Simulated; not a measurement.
A set of 12 reactions (ligand exchange), with CCSD(T)/CBS values in kJ/mol:

```csv
reaction,ΔE
`[AlH2][S][SiH3]` + `N[SiH](N)Cl` → `N[SiH](Cl)N[SiH3]` + `[AlH2][SH]`,7.1
`C[SiH2][SnH3]` + `[NH2][AlH2]` → `C[SiH2][NH][AlH2]` + `[SnH4]`,-27.1
`[BH2][Al]([CH3])[CH3]` + `[CH3][GeH]([NH2])[F]` → `B[NH][GeH]([CH3])[F]` + `[CH3][AlH][CH3]`,-172.1
`C[Si](O)(O)[SiH3]` + `O=C(O)[SeH]` → `O=C([SeH])O[SiH3]` + `C[SiH](O)O`,-97.3
`O[SiH2][SiH](S)Cl` + `C[NH][GeH3]` → `C[N]([GeH3])[SiH2]O` + `S[SiH2]Cl`,-82.6
`[CH3][GeH]([NH2])[F]` + `CC(C)(C)N` → `[CH3][GeH]([F])[NH]C(C)(C)C` + NH₃,-4.8
`BN([SiH2][SiH3])[SiH2]Cl` + `N[SiH2][SeH]` → `[SiH3]N[SiH2][SeH]` + `BN([SiH3])[SiH2]Cl`,-54.9
`C[Se][SiH3]` + `CC[Si]O` → `CC[Si]O[SiH3]` + `C[SeH]`,-32.1
`C=C(C)B(C)F` + `C[SeH]` → `C[Se]B(C)F` + `C=CC`,-53.4
`OC[SiH2][SeH]` + CH₃SH → `CS[SiH2][SeH]` + CH₃OH,-79.4
`O[SiH2]C#[C][GeH3]` + `N=C=S` → `S=C=[N][GeH3]` + `C#C[SiH2]O`,-31.9
`[BH2][Al]([CH3])[CH3]` + `N=C=O` → `[CH3][Al]([CH3])[N]=C=O` + BH₃,-187.9
```

Computed with an electronic-structure code on PBE0-D4/def2-TZVP structures; ΔE is electronic, products minus reactants. CCSD(T)/CBS is the MP2 limit (def2-TZVPP, def2-QZVPP) plus CCSD(T) − MP2 in def2-TZVPP, frozen cores. This one scheme is used for every species. Functionals use def2-TZVPP. B3LYP here is the variant with VWN-RPA as its local correlation; programs differ in this. Elements past krypton have def2 core potentials. For Ge, Se, Sn outer-core shells are correlated without core-valence functions, which leaves a few kJ/mol of doubt a bond. Scalar relativity is left out up to krypton. One conformer a species, not always the lowest.

Task: Give the mean, mean absolute and largest difference (level minus CCSD(T)/CBS, kJ/mol) for: r2SCAN-D4, B3LYP-D4, ωB97X-V, B2PLYP, PBE, r2SCAN, PBE0, HF/def2-TZVPP, SCS-MP2/def2-TZVPP, CCSD/def2-TZVPP, CCSD(T)/def2-TZVPP, MP2/def2-QZVPP, HF/CBS(def2), MP2/CBS(def2). (Estimate.)

Result: Computed: 
```
             level  mean  mean absolute  largest
         r2SCAN-D4   3.7            4.6      9.7
          B3LYP-D4   0.3            3.3      7.4
           ωB97X-V   1.6            3.1     -5.2
            B2PLYP  -1.2            3.4      8.6
               PBE  13.4           13.8     26.7
            r2SCAN   4.1            4.9      9.8
              PBE0   9.3            9.3     19.2
     HF/def2-TZVPP  -8.4           14.1    -23.1
SCS-MP2/def2-TZVPP  -6.2            6.9    -12.2
   CCSD/def2-TZVPP  -2.0            4.1     -8.3
CCSD(T)/def2-TZVPP  -1.3            2.4     -7.4
    MP2/def2-QZVPP  -5.0            5.3    -12.7
      HF/CBS(def2)  -9.3           15.2    -24.6
     MP2/CBS(def2)  -4.2            5.2    -12.5
```

The largest T1 diagnostic in the set is 0.019, for `N=C=S` (customary mark 0.02).

CCSD(T)/CBS is a level of theory with its own doubt, and the functionals carry their triple-zeta basis error, so these figures describe this set and don't rank the functionals.

Wall times of runs on species here (4 to 22 atoms): PBE0-D4/def2-TZVPP single point (45 runs), 0.35 to 7 s each on 2 to 6 threads, plus one NVIDIA H100 GPU for 4 of the runs; r2SCAN-D4/def2-TZVPP single point (45 runs), 0.65 to 11 s each on 2 to 6 threads, plus one NVIDIA H100 GPU for 4 of the runs; wB97X-V/def2-TZVPP single point (45 runs), 0.9 to 18 s each on 2 to 6 threads, plus one NVIDIA H100 GPU for 4 of the runs; CCSD(T)/def2-QZVPP single point (10 runs), 3.9 to 87 s each on 2 to 4 threads, plus one NVIDIA H100 GPU for 3 of the runs; PBE0-D4/def2-TZVP relaxation (45 runs), 2 s to 2.5 min each on 2 to 6 threads, plus one NVIDIA H100 GPU for 4 of the runs; PBE0-D4/def2-TZVP vibrational analysis (35 runs), 3.5 s to 5.4 min each on 2 to 4 threads. They ran on various AMD EPYC, Arm Neoverse and Intel Xeon processors (where recorded). Some hosts and some GPUs were shared, and the program was a development build.
